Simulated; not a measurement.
Values are calculated unless marked as measured or tabulated.
Excited configurations of Po III: one electron is placed in a higher orbital outside [Hg] 6p1. The ground configuration is [Hg] 6p2. Level of theory: Dirac Kohn-Sham, PBE, spin-unpolarised, spherical densities, finite nucleus; open shells fill j = l - 1/2 first; Fermi nuclear charge, rms radius 5.5628 fm (a radial shooting solver on a logarithmic mesh with Libxc functionals). Excitation = E - E(ground); binding = E(ion) - E, where the ion is the core of charge +3; n* = 3/sqrt(2 binding) in atomic units, and the quantum defect is n - n*.

outer orbital,excitation (eV),binding (eV),n*,quantum defect,eigenvalue (eV),<r> (bohr)
5f5/2,18.522,9.054,3.678,1.322,-6.585,4.359
6d3/2,14.033,13.544,3.007,2.993,-10.712,3.753
6f5/2,21.423,6.154,4.461,1.539,-5.001,8.037
7s1/2,13.138,14.438,2.912,4.088,-12.215,4.426
7p1/2,15.810,11.766,3.226,3.774,-9.931,5.132
7d3/2,19.919,7.658,3.999,3.001,-6.441,7.356
7f5/2,23.322,4.254,5.365,1.635,-3.578,12.71

The Delta-SCF ionisation energy is 27.576 eV (NIST Atomic Spectra Database: 27 eV, semi-empirical). Self-interaction in the functional shifts the binding energies and quantum defects, so they are the method's values and not measured ones. Spin polarisation and multiplet splitting are left out, so open shells lie too high by an amount that depends on their filling.

Beside tabulated values, note that spin-unpolarised runs miss the spin-polarisation part of the exchange energy of open shells.

Time and hardware: 9 timed runs behind this needed 0.19 to 0.23 s of wall time each (median 0.21 s), on one thread of Intel Xeon Platinum 8488C. The hosts were shared with other jobs, which can slow a run.
